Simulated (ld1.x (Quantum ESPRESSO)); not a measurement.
## Logarithmic derivatives: Te, ultrasoft

ld1.x (Quantum ESPRESSO) 7.5 input, shortened:

```
&input
   title='Te', zed=52., rel=1, dft='WC', iswitch=3,
   config='[Kr] 4d10 5s1.75 5p4.25'
 /
 &inputp
   pseudotype=3, tm=.true., lloc=-1, rcloc=1.10,
   nlcc=.false.,
   which_augfun='PSQ', rmatch_augfun=0.95
 /
6
5S  1  0   1.75   0.00  1.55  1.90  0.0
5S  1  0   0.00  -0.70  1.55  1.90  0.0
5P  2  1   4.25   0.00  1.50  1.95  0.0
5P  2  1   0.00  -0.15  1.50  1.95  0.0
4D  3  2  10.00   0.00  0.90  1.10  0.0
4D  3  2   0.00  -0.65  0.90  1.10  0.0
 &test
   configts(1)='4d10 5s1.75 5p4.25'
 /
```

The phase is arctan(r·u′/u) with u = r·R(r), unwrapped; energies in Ry, scanned from -5 to 5 Ry. A pole is an energy at which the radial function vanishes at the test radius. The pseudo phase is shifted by a multiple of π to meet the all-electron one at the reference energy, and phase errors are pseudo minus all-electron; the curves can meet again beyond the range given. Levels narrower than the energy grid can be missing from the lists of poles.

```
channel  radius (bohr)  reference energy (Ry)  poles, all-electron  poles, pseudo  unbroken range about the reference energy with phases within 0.05 rad  phase error 1 Ry above the reference energy (rad)
      s           2.15                  -1.13                 1.44           1.44                                                        the whole range                                             -0.000
      p           2.15                  -0.45                 3.19           3.15                                                        the whole range                                             -0.000
      d           2.15                  -3.08                -2.94          -2.94                                                        the whole range                                             +0.000
```

Note: ghost states, extra bound levels that the all-electron valence spectrum of the same l lacks: s at -427.1 eV, p at -87.3 eV. A true bound ghost makes a file unfit for plane-wave use.

Phases in the s channel:

```csv
E (Ry),all-electron,pseudo
-5.00,1.298,1.298
-4.74,1.285,1.284
-4.48,1.269,1.269
-4.22,1.251,1.251
-3.96,1.230,1.230
-3.70,1.204,1.204
-3.44,1.172,1.172
-3.18,1.132,1.132
-2.92,1.079,1.079
-2.66,1.008,1.007
-2.40,0.905,0.905
-2.14,0.751,0.750
-1.88,0.506,0.506
-1.62,0.128,0.128
-1.36,-0.342,-0.342
-1.10,-0.743,-0.743
-0.84,-1.008,-1.008
-0.58,-1.175,-1.175
-0.32,-1.285,-1.285
-0.06,-1.363,-1.363
0.20,-1.419,-1.420
0.46,-1.464,-1.464
0.72,-1.499,-1.499
0.98,-1.528,-1.529
1.24,-1.553,-1.554
1.50,-1.575,-1.576
1.76,-1.595,-1.596
2.02,-1.613,-1.615
2.28,-1.631,-1.632
2.54,-1.647,-1.649
2.80,-1.663,-1.666
3.06,-1.679,-1.683
3.32,-1.695,-1.700
3.58,-1.712,-1.718
3.84,-1.730,-1.738
4.10,-1.749,-1.760
4.36,-1.770,-1.785
4.62,-1.793,-1.815
4.88,-1.820,-1.850
```

Cost: the calculation behind this took 1.8 s (wall time) on one thread (processor not recorded).
